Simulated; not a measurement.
Coulomb parameter of the 5f shell of the einsteinium ion Es2+ in the model configuration [Rn] 5f10 6d1, as a second difference U = [E(n + 0.5) + E(n - 0.5) - 2 E(n)] / (0.5)^2 with all orbitals relaxed. "Bare": the charge of the atom changes with n. "Screened": the 6d shell takes up the change at fixed total charge, which measures U(5f,5f) + U(6d,6d) - 2 U(5f,6d). All-electron calculation, Dirac Kohn-Sham, PBE, spin-unpolarised, spherical densities, point nucleus; open shells are shared between the two j in proportion to 2j + 1. Program: a radial shooting solver on a logarithmic mesh with Libxc functionals.

\begin{tabular}{lrr}
case & configuration & E - E(n) (eV) \\ \hline
start & [Rn] 5f10 6d1 & 0.000 \\
bare +0.5 & [Rn] 5f10.5 6d1 & -9.847 \\
bare -0.5 & [Rn] 5f9.5 6d1 & 13.382 \\
screened +0.5 & [Rn] 5f10.5 6d0.5 & -3.913 \\
screened -0.5 & [Rn] 5f9.5 6d1.5 & 4.661 \\
\end{tabular}

U(bare) = 14.139 eV, U(screened by 6d) = 2.993 eV.

Time and hardware: 5 timed runs behind this needed 0.31 to 0.32 s of wall time each (median 0.31 s), on one thread (processor not recorded).
